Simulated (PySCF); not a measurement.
PySCF input for cyclopenta-2,4-dien-1-one (C₅H₄O), SMILES O=C1C=CC=C1, PBE/def2-TZVP. Coordinates come from a PBE0-D3(BJ)/def2-SVP optimisation.

```python
import numpy as np
from pyscf import gto, scf, dft, lo
from pyscf.data import radii
from pyscf.prop.polarizability import rks as pol

mol = gto.M(
    atom='''
    O     0.00000000   -0.00000000    2.02639717
    C     0.00000000   -0.00000000    0.82186789
    C     0.00000000    1.20234237   -0.08506017
    C     0.00000000    0.74784503   -1.34640284
    C     0.00000000   -0.74784503   -1.34640284
    C     0.00000000   -1.20234236   -0.08506017
    H     0.00000000    2.22991600    0.27458189
    H     0.00000000    1.34916568   -2.25699623
    H     0.00000000   -1.34916568   -2.25699623
    H     0.00000000   -2.22991600    0.27458189
    ''',
    basis='def2-TZVP',
    charge=0,
    spin=0,
    symmetry=True,
    max_memory=1600,
    verbose=4,
)
mf = dft.RKS(mol, xc='pbe').density_fit(auxbasis='def2-universal-jkfit')
mf.grids.level = 3
mf.conv_tol = 1e-10
mf.max_cycle = 100
mf.kernel()
mf.analyze()

# [left out here: the lines that compute and print the populations, bond orders and multipoles]
```

Output:

```
PySCF version 2.14.0

[INPUT] verbose = 4
[INPUT] num. atoms = 10
[INPUT] num. electrons = 42
[INPUT] charge = 0
[INPUT] spin (= nelec alpha-beta = 2S) = 0
[INPUT] symmetry True subgroup None
[INPUT] Mole.unit = angstrom
[INPUT] Symbol           X                Y                Z      unit          X                Y                Z       unit  Magmom
[INPUT]  1 O      0.000000000000   0.000000000000   2.026397170000 AA    0.000000000000   0.000000000000   3.829335670894 Bohr   0.0
[INPUT]  2 C      0.000000000000   0.000000000000   0.821867890000 AA    0.000000000000   0.000000000000   1.553105222674 Bohr   0.0
[INPUT]  3 C      0.000000000000   1.202342370000  -0.085060170000 AA    0.000000000000   2.272097787260  -0.160740425409 Bohr   0.0
[INPUT]  4 C      0.000000000000   0.747845030000  -1.346402840000 AA    0.000000000000   1.413222290317  -2.544332620937 Bohr   0.0
[INPUT]  5 C      0.000000000000  -0.747845030000  -1.346402840000 AA    0.000000000000  -1.413222290317  -2.544332620937 Bohr   0.0
[INPUT]  6 C      0.000000000000  -1.202342360000  -0.085060170000 AA    0.000000000000  -2.272097768363  -0.160740425409 Bohr   0.0
[INPUT]  7 H      0.000000000000   2.229916000000   0.274581890000 AA    0.000000000000   4.213930520786   0.518884570865 Bohr   0.0
[INPUT]  8 H      0.000000000000   1.349165680000  -2.256996230000 AA    0.000000000000   2.549553631863  -4.265104738876 Bohr   0.0
[INPUT]  9 H      0.000000000000  -1.349165680000  -2.256996230000 AA    0.000000000000  -2.549553631863  -4.265104738876 Bohr   0.0
[INPUT] 10 H      0.000000000000  -2.229916000000   0.274581890000 AA    0.000000000000  -4.213930520786   0.518884570865 Bohr   0.0

nuclear repulsion = 200.414953033839
point group symmetry = C2v
symmetry origin: [ 0.00000000e+00  2.69960875e-09 -4.49934775e-09]
symmetry axis x: [1. 0. 0.]
symmetry axis y: [0.00000000e+00 1.00000000e+00 1.62338763e-10]
symmetry axis z: [ 0.00000000e+00 -1.62338763e-10  1.00000000e+00]
[...]
MO #185 (A1 #70), energy= 4.57957282781176 occ= 0
MO #186 (B2 #57), energy= 4.60400242918666 occ= 0
MO #187 (A1 #71), energy= 4.69624468532171 occ= 0
MO #188 (B2 #58), energy= 4.72368431159636 occ= 0
MO #189 (A1 #72), energy= 4.970263927801 occ= 0
MO #190 (B2 #59), energy= 4.99474726410583 occ= 0
MO #191 (B2 #60), energy= 5.04238878655151 occ= 0
MO #192 (B1 #34), energy= 5.06178393187006 occ= 0
MO #193 (B2 #61), energy= 5.14814404039581 occ= 0
MO #194 (B2 #62), energy= 5.17136064819553 occ= 0
MO #195 (A2 #27), energy= 5.4854714887311 occ= 0
MO #196 (A1 #73), energy= 5.59688557571639 occ= 0
MO #197 (B1 #35), energy= 6.0229488915758 occ= 0
MO #198 (A2 #28), energy= 6.22110630731819 occ= 0
MO #199 (A1 #74), energy= 6.29678830170362 occ= 0
MO #200 (A1 #75), energy= 6.38536529419925 occ= 0
MO #201 (B2 #63), energy= 6.54579325919718 occ= 0
MO #202 (B1 #36), energy= 6.65498620329655 occ= 0
MO #203 (B2 #64), energy= 6.88344802921097 occ= 0
MO #204 (A1 #76), energy= 6.94515413369887 occ= 0
MO #205 (A1 #77), energy= 21.6166951326644 occ= 0
MO #206 (B2 #65), energy= 21.9916997642428 occ= 0
MO #207 (A1 #78), energy= 22.4298959377128 occ= 0
MO #208 (B2 #66), energy= 22.4851249725609 occ= 0
MO #209 (A1 #79), energy= 22.9038392471662 occ= 0
MO #210 (A1 #80), energy= 43.4944109233126 occ= 0
 ** Mulliken pop on meta-lowdin orthogonal AOs  **
 ** Mulliken pop  **
pop of  0 O 1s            1.99993
pop of  0 O 2s            1.68256
pop of  0 O 3s            0.00920
pop of  0 O 4s            0.00049
pop of  0 O 5s            0.00005
pop of  0 O 2px           1.27362
pop of  0 O 2py           1.84940
pop of  0 O 2pz           1.49639
pop of  0 O 3px           0.00164
pop of  0 O 3py           0.00716
pop of  0 O 3pz           0.00190
pop of  0 O 4px           0.00001
pop of  0 O 4py           0.00014
pop of  0 O 4pz           0.00020
pop of  0 O 3dxy          0.00007
pop of  0 O 3dyz          0.00238
pop of  0 O 3dz^2         0.00895
pop of  0 O 3dxz          0.00283
pop of  0 O 3dx2-y2       0.00005
pop of  0 O 4dxy          0.00002
pop of  0 O 4dyz          0.00010
pop of  0 O 4dz^2         0.00064
pop of  0 O 4dxz          0.00006
pop of  0 O 4dx2-y2       0.00000
pop of  0 O 4f-3          0.00001
pop of  0 O 4f-2          0.00001
pop of  0 O 4f-1          0.00015
pop of  0 O 4f+0          0.00076
pop of  0 O 4f+1          0.00014
pop of  0 O 4f+2          0.00001
pop of  0 O 4f+3          0.00000
pop of  1 C 1s            1.99986
pop of  1 C 2s            0.94418
pop of  1 C 3s            0.00905
pop of  1 C 4s            0.00053
pop of  1 C 5s            0.00016
pop of  1 C 2px           0.77888
pop of  1 C 2py           1.00234
pop of  1 C 2pz           0.87478
pop of  1 C 3px           0.00152
pop of  1 C 3py           0.00637
pop of  1 C 3pz           0.01446
pop of  1 C 4px           0.00009
pop of  1 C 4py           0.00036
pop of  1 C 4pz           0.00105
pop of  1 C 3dxy          0.00117
pop of  1 C 3dyz          0.00464
pop of  1 C 3dz^2         0.00129
pop of  1 C 3dxz          0.00280
pop of  1 C 3dx2-y2       0.00094
pop of  1 C 4dxy          0.00001
pop of  1 C 4dyz          0.00073
pop of  1 C 4dz^2         0.00078
pop of  1 C 4dxz          0.00027
pop of  1 C 4dx2-y2       0.00038
pop of  1 C 4f-3          0.00020
pop of  1 C 4f-2          0.00000
pop of  1 C 4f-1          0.00052
pop of  1 C 4f+0          0.00169
pop of  1 C 4f+1          0.00057
pop of  1 C 4f+2          0.00052
pop of  1 C 4f+3          0.00012
pop of  2 C 1s            1.99985
pop of  2 C 2s            1.01817
pop of  2 C 3s            0.00400
pop of  2 C 4s            0.00086
pop of  2 C 5s            0.00010
pop of  2 C 2px           1.01347
pop of  2 C 2py           1.08087
pop of  2 C 2pz           1.04070
pop of  2 C 3px           0.00331
pop of  2 C 3py           0.00374
pop of  2 C 3pz           0.00653
pop of  2 C 4px           0.00021
pop of  2 C 4py           0.00073
pop of  2 C 4pz           0.00131
pop of  2 C 3dxy          0.00067
pop of  2 C 3dyz          0.00134
pop of  2 C 3dz^2         0.00150
pop of  2 C 3dxz          0.00043
pop of  2 C 3dx2-y2       0.00171
pop of  2 C 4dxy          0.00014
pop of  2 C 4dyz          0.00033
pop of  2 C 4dz^2         0.00059
pop of  2 C 4dxz          0.00006
pop of  2 C 4dx2-y2       0.00026
pop of  2 C 4f-3          0.00062
pop of  2 C 4f-2          0.00002
pop of  2 C 4f-1          0.00039
pop of  2 C 4f+0          0.00057
pop of  2 C 4f+1          0.00011
pop of  2 C 4f+2          0.00052
pop of  2 C 4f+3          0.00025
pop of  3 C 1s            1.99985
pop of  3 C 2s            1.00521
pop of  3 C 3s            0.00368
pop of  3 C 4s            0.00030
pop of  3 C 5s            0.00005
pop of  3 C 2px           0.94518
pop of  3 C 2py           1.02320
pop of  3 C 2pz           1.09496
pop of  3 C 3px           0.00165
pop of  3 C 3py           0.00455
pop of  3 C 3pz           0.00432
pop of  3 C 4px           0.00018
pop of  3 C 4py           0.00048
pop of  3 C 4pz           0.00082
pop of  3 C 3dxy          0.00094
pop of  3 C 3dyz          0.00069
pop of  3 C 3dz^2         0.00195
pop of  3 C 3dxz          0.00064
pop of  3 C 3dx2-y2       0.00156
pop of  3 C 4dxy          0.00000
pop of  3 C 4dyz          0.00066
pop of  3 C 4dz^2         0.00016
pop of  3 C 4dxz          0.00009
pop of  3 C 4dx2-y2       0.00019
pop of  3 C 4f-3          0.00034
pop of  3 C 4f-2          0.00002
pop of  3 C 4f-1          0.00091
pop of  3 C 4f+0          0.00038
pop of  3 C 4f+1          0.00014
pop of  3 C 4f+2          0.00036
pop of  3 C 4f+3          0.00016
pop of  4 C 1s            1.99985
pop of  4 C 2s            1.00521
pop of  4 C 3s            0.00368
pop of  4 C 4s            0.00030
pop of  4 C 5s            0.00005
pop of  4 C 2px           0.94518
pop of  4 C 2py           1.02320
pop of  4 C 2pz           1.09496
pop of  4 C 3px           0.00165
pop of  4 C 3py           0.00455
pop of  4 C 3pz           0.00432
pop of  4 C 4px           0.00018
pop of  4 C 4py           0.00048
pop of  4 C 4pz           0.00082
pop of  4 C 3dxy          0.00094
pop of  4 C 3dyz          0.00069
pop of  4 C 3dz^2         0.00195
pop of  4 C 3dxz          0.00064
pop of  4 C 3dx2-y2       0.00156
pop of  4 C 4dxy          0.00000
pop of  4 C 4dyz          0.00066
pop of  4 C 4dz^2         0.00016
pop of  4 C 4dxz          0.00009
pop of  4 C 4dx2-y2       0.00019
pop of  4 C 4f-3          0.00034
pop of  4 C 4f-2          0.00002
pop of  4 C 4f-1          0.00091
pop of  4 C 4f+0          0.00038
pop of  4 C 4f+1          0.00014
pop of  4 C 4f+2          0.00036
pop of  4 C 4f+3          0.00016
pop of  5 C 1s            1.99985
pop of  5 C 2s            1.01817
pop of  5 C 3s            0.00400
pop of  5 C 4s            0.00086
pop of  5 C 5s            0.00010
pop of  5 C 2px           1.01347
pop of  5 C 2py           1.08087
pop of  5 C 2pz           1.04070
pop of  5 C 3px           0.00331
pop of  5 C 3py           0.00374
pop of  5 C 3pz           0.00653
pop of  5 C 4px           0.00021
pop of  5 C 4py           0.00073
pop of  5 C 4pz           0.00131
pop of  5 C 3dxy          0.00067
pop of  5 C 3dyz          0.00134
pop of  5 C 3dz^2         0.00150
pop of  5 C 3dxz          0.00043
pop of  5 C 3dx2-y2       0.00171
pop of  5 C 4dxy          0.00014
pop of  5 C 4dyz          0.00033
pop of  5 C 4dz^2         0.00059
pop of  5 C 4dxz          0.00006
pop of  5 C 4dx2-y2       0.00026
pop of  5 C 4f-3          0.00062
pop of  5 C 4f-2          0.00002
pop of  5 C 4f-1          0.00039
pop of  5 C 4f+0          0.00057
pop of  5 C 4f+1          0.00011
pop of  5 C 4f+2          0.00052
pop of  5 C 4f+3          0.00025
pop of  6 H 1s            0.85087
pop of  6 H 2s            0.00568
pop of  6 H 3s            0.00306
pop of  6 H 2px           0.00022
pop of  6 H 2py           0.00064
pop of  6 H 2pz           0.00014
pop of  7 H 1s            0.85871
pop of  7 H 2s            0.00518
pop of  7 H 3s            0.00294
pop of  7 H 2px           0.00018
pop of  7 H 2py           0.00032
pop of  7 H 2pz           0.00047
pop of  8 H 1s            0.85871
pop of  8 H 2s            0.00518
pop of  8 H 3s            0.00294
pop of  8 H 2px           0.00018
pop of  8 H 2py           0.00032
pop of  8 H 2pz           0.00047
pop of  9 H 1s            0.85087
pop of  9 H 2s            0.00568
pop of  9 H 3s            0.00306
pop of  9 H 2px           0.00022
pop of  9 H 2py           0.00064
pop of  9 H 2pz           0.00014
 [note: PySCF takes these on meta-Lowdin orbitals]
 ** Mulliken atomic charges  **
charge of    0O =     -0.33885
charge of    1C =      0.34971
charge of    2C =     -0.18338
charge of    3C =     -0.09365
charge of    4C =     -0.09365
charge of    5C =     -0.18338
charge of    6H =      0.13940
charge of    7H =      0.13220
charge of    8H =      0.13220
charge of    9H =      0.13940
Dipole moment(X, Y, Z, Debye):  0.00000, -0.00000, -3.03743
Mulliken charges [-0.1987  0.2195 -0.1928 -0.072  -0.072  -0.1928  0.1256  0.1288  0.1288
  0.1256] spin [0. 0. 0. 0. 0. 0. 0. 0. 0. 0.]
lowdin charges [ 0.1935 -0.3068 -0.1184 -0.1091 -0.1091 -0.1184  0.143   0.1411  0.1411
  0.143 ] spin [0. 0. 0. 0. 0. 0. 0. 0. 0. 0.]
meta_lowdin charges [-0.3389  0.3497 -0.1834 -0.0936 -0.0936 -0.1834  0.1394  0.1322  0.1322
  0.1394] spin [0. 0. 0. 0. 0. 0. 0. 0. 0. 0.]
IAO charges [-0.3433  0.3613 -0.2153 -0.1261 -0.1261 -0.2153  0.1701  0.1622  0.1622
  0.1701] spin [0. 0. 0. 0. 0. 0. 0. 0. 0. 0.]
bond order O1-C2: Mayer 2.105, Wiberg (Lowdin) 2.661
bond order O1-C3: Mayer -0.008, Wiberg (Lowdin) 0.170
bond order C2-C3: Mayer 1.001, Wiberg (Lowdin) 1.130
bond order C2-C4: Mayer 0.028, Wiberg (Lowdin) 0.285
bond order C3-C4: Mayer 1.790, Wiberg (Lowdin) 1.946
bond order C2-C5: Mayer 0.028, Wiberg (Lowdin) 0.285
bond order C3-C5: Mayer 0.040, Wiberg (Lowdin) 0.252
bond order C4-C5: Mayer 0.983, Wiberg (Lowdin) 1.181
bond order O1-C6: Mayer -0.008, Wiberg (Lowdin) 0.170
bond order C2-C6: Mayer 1.001, Wiberg (Lowdin) 1.130
bond order C3-C6: Mayer 0.017, Wiberg (Lowdin) 0.231
bond order C4-C6: Mayer 0.040, Wiberg (Lowdin) 0.252
bond order C5-C6: Mayer 1.790, Wiberg (Lowdin) 1.946
bond order C3-H7: Mayer 0.954, Wiberg (Lowdin) 0.847
bond order C4-H7: Mayer -0.007, Wiberg (Lowdin) 0.100
bond order C3-H8: Mayer 0.014, Wiberg (Lowdin) 0.101
bond order C4-H8: Mayer 0.940, Wiberg (Lowdin) 0.848
bond order C5-H9: Mayer 0.940, Wiberg (Lowdin) 0.848
bond order C6-H9: Mayer 0.014, Wiberg (Lowdin) 0.101
bond order C5-H10: Mayer -0.007, Wiberg (Lowdin) 0.100
bond order C6-H10: Mayer 0.954, Wiberg (Lowdin) 0.847
dipole / D [ 0.     -0.     -3.0374] traceless quadrupole (Buckingham) / D A [[-2.4404  0.      0.    ]
 [ 0.      5.7903 -0.    ]
 [ 0.     -0.     -3.3499]]
ESP charges [-0.4786  0.7906 -0.4525 -0.0405 -0.0405 -0.4525  0.2001  0.137   0.137
  0.2001]
Isotropic polarizability 56.2298699464
Polarizability anisotropy 36.9291494641
```

The calculation finished and met its thresholds.
